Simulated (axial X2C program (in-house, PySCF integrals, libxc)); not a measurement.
## Worked dissociation energy of SiAt⁺: CCSD, scalar-relativistic

Calculated with an axial X2C code built on PySCF integrals. Spin-free means the one-electron spin-free X2C Hamiltonian. Basis: At dyall-cv3z [12s14p10d5f1g], Si dyall-v3z [8s7p2d1f] (cores contracted in-house); Gaussian nuclei, density fitting, unrestricted open shells. Masses: At 209.987 u, Si 27.977 u.

Molecular state: M_S = 0, Λ = 0 (closed shell).

Correlated methods: 10 electrons correlated (number of frozen shells: At 5 s, 4 p, 3 d, 1 f; Si 2 s, 1 p), 204 virtual spin orbitals or spinors in MP2, 88 natural virtuals in coupled cluster.

| Item | Value |
| --- | --- |
| E(At) (2M_S = 1, M_L = 0) | -22867.592391 hartree |
| E(Si+) (2M_S = 1, M_L = 0) | -289.241904 hartree |
| E(SiAt⁺) at Re | -23156.969890 hartree |
| ωe | 422.4 cm⁻¹ |
| ωexe | 1.02 cm⁻¹ |

Work out De and D0.

De = -22867.592391 + (-289.241904) − (-23156.969890) = 0.13559 hartree = 3.690 eV. The zero-point energy is ωe/2 − ωexe/4 = 211 cm⁻¹ = 0.026 eV, so D0 = 3.664 eV.

Occupations by symmetry block were frozen at the best pattern of an incomplete PBE0 search. Closed shells are restricted here (equal orbitals for both partners); the stretched side of such a curve lies too high. De is counted from the lowest determinant-based energies of the atoms at the same level, without counterpoise correction. CCSD ran in a truncated set of natural virtual spinors with an MP2 remainder; without triples it tends to underbind. The T1 diagnostic is large, a sign of multireference character. With the outer-core shells frozen, correlated bond lengths of heavy atoms tend to come out a few hundredths of an ångström too long. Spin–orbit coupling changes these values markedly for this molecule (Re by over 0.02 Å or De by over 0.25 eV), so the spin-free numbers are a model. Spin-free De lacks the spin–orbit lowering of the heavy p-block atom, a tenth of an eV or more for 4p and 5p, up to an eV for 6p and one to two eV for 7p atoms, less what an open-shell molecule gains itself.

Each atomic determinant is the lowest at this level and need not be a pure term. Totals compare only within one Hamiltonian and basis.

Run time: the run behind this (2 atoms in its input) took 24 s of wall time on one thread of AMD EPYC 7B13 (Zen 3). The host was shared, so the time is rough.
